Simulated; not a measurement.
Problem. Rf9+, configuration [Rn] 5f9. Calculated with a radial shooting solver on a logarithmic mesh with Libxc functionals: Dirac Kohn-Sham, relativistic LDA (MacDonald-Vosko exchange, VWN5 correlation), spin-unpolarised, spherical densities, finite nucleus; open shells fill j = l - 1/2 first; Fermi nuclear charge, rms radius 5.95 fm (estimated from 0.836 A^(1/3) + 0.57 fm). Some entries of the table are withheld. Estimate them.

orbital,occ.,eigenvalue (hartree),<r^2> (bohr^2)
1s1/2,2,(1),0.0001835
2s1/2,2,-1129.535,0.002642
2p1/2,2,-1096.242,0.001758
2p3/2,4,-836.7821,0.002907
3s1/2,2,-300.4447,(2)
3p1/2,2,-284.7409,0.01520
3p3/2,4,-222.9780,0.02117
3d3/2,4,-198.4800,0.01561
3d5/2,6,-186.9174,0.01716
4s1/2,2,-86.02720,0.07786
4p1/2,2,(3),0.07627
4p3/2,4,(4),0.1012
4d3/2,4,-49.80842,0.09738
4d5/2,6,-46.82744,0.1048
4f5/2,6,(5),0.09248
4f7/2,8,(6),0.09582
5s1/2,2,-24.68090,0.3091
5p1/2,2,-21.49812,0.3252
5p3/2,4,-16.82488,0.4287
5d3/2,4,-12.14409,0.4970
5d5/2,6,-11.43930,0.5351
6s1/2,2,-7.78906,1.275
6p1/2,2,-6.67280,1.451
5f5/2,6,-6.01840,0.7889
5f7/2,3,-5.88221,0.8191
6p3/2,4,-5.63170,1.905
6d3/2,0,-4.16659,(7)
6d5/2,0,-4.03410,(8)
7s1/2,0,-3.57527,(9)

Solution. 
(1) 1s1/2 eigenvalue (hartree): -5730.379
(2) 3s1/2 <r^2> (bohr^2): 0.01721
(3) 4p1/2 eigenvalue (hartree): -78.58329
(4) 4p3/2 eigenvalue (hartree): -61.48323
(5) 4f5/2 eigenvalue (hartree): -31.37246
(6) 4f7/2 eigenvalue (hartree): -30.52027
(7) 6d3/2 <r^2> (bohr^2): 2.596
(8) 6d5/2 <r^2> (bohr^2): 2.761
(9) 7s1/2 <r^2> (bohr^2): 4.526

The run behind this took 0.18 s (wall time) on one thread (processor not recorded).
